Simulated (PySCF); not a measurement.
One group Y is varied and pulled off as a radical: adamantane-like cage (HGe)3(YGe)O6. All species are isolated molecules in the gas phase. Each species was relaxed from one start; no search for lower structures was made at this level. Strings in code marks are SMILES.

Quantity: electronic energy of isomers of C4H12Ge4O6 relative to adamantane-like cage (HGe)3(tert-butylGe)O6, in kJ/mol.

Species formed or compared: adamantane-like cage (HGe)3(n-butylGe)O6 (neutral, multiplicity 1), with this geometry (Å):

```xyz
26

Ge     0.0317    -0.6675    -0.5320
Ge    -0.0675    -2.6567    -2.8256
Ge    -2.1890    -0.5098    -2.6043
Ge    -2.1392    -2.7958    -0.6236
O      0.9114    -1.6735    -1.7158
O     -1.0795     0.3375    -1.5081
O     -1.0328    -1.8038     0.3476
O     -3.1026    -1.6496    -1.5867
O     -1.1128    -3.6615    -1.7929
O     -1.1598    -1.5185    -3.6501
H      0.7686    -3.4759    -3.7919
H     -3.0875     0.4270    -3.3913
H     -2.9972    -3.7301     0.2102
C      1.1374     0.3708     0.6386
C      0.3063     1.1592     1.6500
C      1.1441     1.9695     2.6363
C      1.9711     3.0761     2.0000
H      1.8275    -0.3282     1.1387
H      1.7469     1.0271    -0.0019
H     -0.3799     1.8350     1.1106
H     -0.3361     0.4605     2.2106
H      0.4647     2.4083     3.3861
H      1.8057     1.2842     3.1957
H      2.5096     3.6596     2.7617
H      2.7261     2.6805     1.3027
H      1.3331     3.7751     1.4352
```

Q: What electronic energy of isomers of C4H12Ge4O6 relative to adamantane-like cage (HGe)3(tert-butylGe)O6 does HF/STO-3G // PBE0-D3(BJ)/def2-SVP (PySCF) give?

A: -17.79 kJ/mol.
